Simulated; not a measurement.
Correlation energies from several functionals, in hartree. Species: Fr [Rn] 7s1; Hg [Hg]; Ge4+ [Ar] 3d10. Method: non-relativistic Kohn-Sham, LDA (Slater exchange, Perdew-Wang correlation), spin-polarised, spherical densities, point nucleus; computed with a radial shooting solver on a logarithmic mesh with Libxc functionals. Every spin shell is full or empty, so the densities are truly spherical. Functionals are evaluated on that one density, not self-consistently.

functional,Fr,Hg,Ge4+
PW92,-9.0785,-8.3219,-2.6712
VWN5,-9.1144,-8.3557,-2.6841
PZ,-9.0891,-8.3288,-2.6674
Wigner,-4.6672,-4.3264,-1.5131
Chachiyo,-8.9818,-8.2302,-2.6335
PBE,-5.3673,-4.9017,-1.4077
PBEsol,-6.0037,-5.4875,-1.6076
LYP,-4.7048,-4.3447,-1.4041
PW91,-5.7549,-5.2567,-1.5319
AM05,-8.5644,-7.8405,-2.4673
OP (B88),-4.6139,-4.2561,-1.3753
TPSS,-5.3633,-4.9000,-1.4106
revTPSS,-5.4090,-4.9429,-1.4290
SCAN,-5.4011,-4.9460,-1.4010
r2SCAN,-5.4215,-4.9618,-1.4096

Cost: 3 timed runs behind this took 0.23 to 0.44 s of wall time each, on one thread (processor not recorded).
